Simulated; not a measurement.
`C#C[SiH2][GeH3]` + `C[SeH]` → `C[Se][GeH3]` + `C#C[SiH3]` at 600 K and 1 bar (cleavage of the Ge–Si bond).

Program: an electronic-structure code. Geometries: PBE0-D4/def2-TZVP. ΔE: electronic, gas phase. CBS: MP2 limit from def2 TZ/QZ plus the TZ coupled-cluster correction, frozen cores. For Ge, Se outer-core shells are correlated without core-valence functions, which leaves a few kJ/mol of doubt a bond. Scalar relativity is left out up to krypton.

```csv
species,CCSD(T)/CBS energy (Eh),H − E (kJ/mol),S (J/(mol·K))
`C#C[SiH2][GeH3]`,-2444.83967,219.5,449.2
`C[SeH]`,-2441.15625,149.5,312.9
`C[Se][GeH3]`,-4518.49012,213.6,418.1
`C#C[SiH3]`,-367.52081,155.9,329.9
```

H − E and S are ideal-gas, rigid-rotor, harmonic terms from PBE0-D4/def2-TZVP. 1 Eh = 2625.50 kJ/mol, R = 8.31446 J/(mol·K).

Q: By hand: ΔE, ΔH, ΔS and ΔG.

A: ΔE = (-4518.49012) + (-367.52081) − (-2444.83967) − (-2441.15625) = -0.01501 Eh = -39.4 kJ/mol. Δ(H − E) = 213.6 + 155.9 − 219.5 − 149.5 = 0.5, so ΔH = -38.9 kJ/mol. ΔS = 418.1 + 329.9 − 449.2 − 312.9 = -14.1 J/(mol·K). ΔG = -38.9 − 600 × (-14.1)/1000 = -30.4 kJ/mol.

Q: By hand: the equilibrium constant, and the temperature at which ΔG would vanish if ΔH and ΔS stayed fixed.

A: log₁₀ K = −ΔG/(RT ln 10) = 2.6. ΔG = 0 at ΔH/ΔS = 2759 K, far beyond where these terms or the molecules hold.

The number of gas molecules stays the same, so ΔS is small and ΔH decides. A doubt of 5 kJ/mol in ΔE shifts log₁₀ K by 0.4 here. These are equilibria of isolated gas molecules and say nothing of rates. Largest T1 diagnostic: 0.013 (customary marks: 0.02 for closed shells, 0.045 for open ones).

Wall-clock times of runs on species here (6 to 10 atoms): PBE0-D4/def2-TZVP relaxation (4 runs), 4.9 to 28 s each; PBE0-D4/def2-TZVP vibrational analysis (4 runs), 29 s to 2 min each. They ran on 2 to 4 threads of Arm Neoverse N1 or Arm Neoverse V1 (where recorded). Some hosts were shared with other jobs. The program was a development build.
